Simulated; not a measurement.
cis-HfMe2(amdMe)2 (C10H24HfN4). Total charge 0; singlet. Geometry PBE-D4/def2-SVP.

```xyz
39

Hf   -0.3500   -0.6126    0.1665
C     0.0430   -2.7084   -0.6083
H     1.1025   -2.8851   -0.9065
H    -0.5837   -2.9815   -1.4888
H    -0.1856   -3.4580    0.1860
C    -2.4043   -0.9873    0.9920
H    -2.4123   -1.9102    1.6167
H    -3.1741   -1.1243    0.1984
H    -2.7560   -0.1500    1.6382
N     0.1362   -0.0221   -1.9554
C     0.7540   -0.5977   -3.1233
C    -0.8588    0.8807   -2.0420
C    -1.3703    1.3990   -3.3641
N    -1.3536    1.2040   -0.8460
C    -2.5017    2.0532   -0.6586
H     0.0369   -1.1406   -3.7853
H     1.5203   -1.3322   -2.8099
H     1.2664    0.1660   -3.7540
H    -1.8564    0.5771   -3.9302
H    -0.5302    1.7629   -3.9892
H    -2.1034    2.2156   -3.2398
H    -2.6362    2.2535    0.4231
H    -3.4553    1.5992   -1.0217
H    -2.3938    3.0431   -1.1601
N     0.9632   -1.1108    1.9206
C     1.4040   -2.2285    2.7159
C     1.4905    0.1214    2.0328
C     2.5553    0.4657    3.0425
N     0.9696    0.9679    1.1415
C     1.3347    2.3532    1.0068
H     2.4928   -2.4456    2.5998
H     0.8572   -3.1391    2.4038
H     1.2130   -2.0865    3.8065
H     3.4854   -0.0979    2.8190
H     2.2361    0.1619    4.0602
H     2.7922    1.5446    3.0478
H     0.6835    2.8147    0.2389
H     2.3912    2.4988    0.6779
H     1.1977    2.9358    1.9484
```

In the def2 sets Hf takes a core potential; there is no spin–orbit coupling. B3LYP takes the VWN-RPA correlation. Single mean-field runs in def2-TZVP are fitted with def2-universal-jkfit.

(1) Estimate the orbital energies around the gap (eV) with PBE-D4/def2-SVP, PBE-D4/def2-TZVP, r2SCAN-D4/def2-TZVP, B3LYP-D4/def2-TZVP, PBE0-D4/def2-TZVP.

Results:

(1) 
```tsv
orbital	PBE-D4/def2-SVP	PBE-D4/def2-TZVP	r2SCAN-D4/def2-TZVP	B3LYP-D4/def2-TZVP	PBE0-D4/def2-TZVP
HOMO−13	-8.39	-8.53	-8.88	-9.74	-9.97
HOMO−12	-8.34	-8.47	-8.82	-9.68	-9.91
HOMO−11	-8.07	-8.21	-8.57	-9.42	-9.65
HOMO−10	-7.91	-8.05	-8.40	-9.25	-9.47
HOMO−9	-7.77	-7.87	-8.16	-9.03	-9.28
HOMO−8	-7.70	-7.80	-8.09	-8.96	-9.20
HOMO−7	-7.10	-7.23	-7.55	-8.43	-8.67
HOMO−6	-7.05	-7.16	-7.43	-8.35	-8.59
HOMO−5	-6.97	-7.11	-7.40	-8.32	-8.56
HOMO−4	-6.08	-6.22	-6.48	-7.38	-7.60
HOMO−3	-5.25	-5.40	-5.66	-6.44	-6.66
HOMO−2	-4.94	-5.12	-5.36	-6.15	-6.37
HOMO−1	-4.57	-4.71	-4.91	-5.67	-5.86
HOMO	-4.38	-4.53	-4.74	-5.49	-5.68
LUMO	-1.07	-1.22	-1.02	-0.52	-0.28
LUMO+1	-0.81	-0.96	-0.73	-0.22	0.01
LUMO+2	-0.14	-0.42	-0.05	0.08	0.35
LUMO+3	0.03	-0.17	0.16	0.46	0.73
LUMO+4	0.31	-0.04	0.42	0.61	0.89
LUMO+5	0.66	0.38	0.98	0.93	1.24
```

Wall-clock times with 39 atoms in the input: PBE-D4/def2-SVP single point, 3.3 s; PBE-D4/def2-TZVP single point, 3.9 s; B3LYP-D4/def2-TZVP single point, 4.1 s; r2SCAN-D4/def2-TZVP single point, 6.5 s; PBE0-D4/def2-TZVP single point, 8 s. They ran on one NVIDIA H100 GPU, with 2 threads of AMD EPYC 7R13. Launch command: `dft run in.yaml --threads 2 --pin off --events-out ev --progress --plain --max-ram 20480MiB --backend cuda --devices 0, --max-vram 18GiB`. The times give a sense of scale, and aren't a controlled comparison. The hosts and some GPUs were shared, and the program was a development build.
